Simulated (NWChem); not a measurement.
|  | SMILES | formula | geometry optimised at |
|---|---|---|---|
| A | [SH][Cd][Cl] | CdHSCl | PBE0/def2-SVP |
| B | [Te](S)Cl | HTeSCl | PBE0/def2-SVP |
| C | [La]([F])([NH2])[F] | LaNH2F2 | PBE0/def2-SVP |
| D | S[Se]Cl | HSeSCl | PBE0/def2-SVP |

### Question
Rank by lowest singlet excitation energy, lowest first, as NWChem gives it at B3LYP/def2-SVPD, TDA; def2 core potentials past Kr. Flexible species stand in one conformer each, which need not be the lowest.

### Answer
B (2.58 eV), D (2.99 eV), C (3.63 eV), A (4.11 eV)
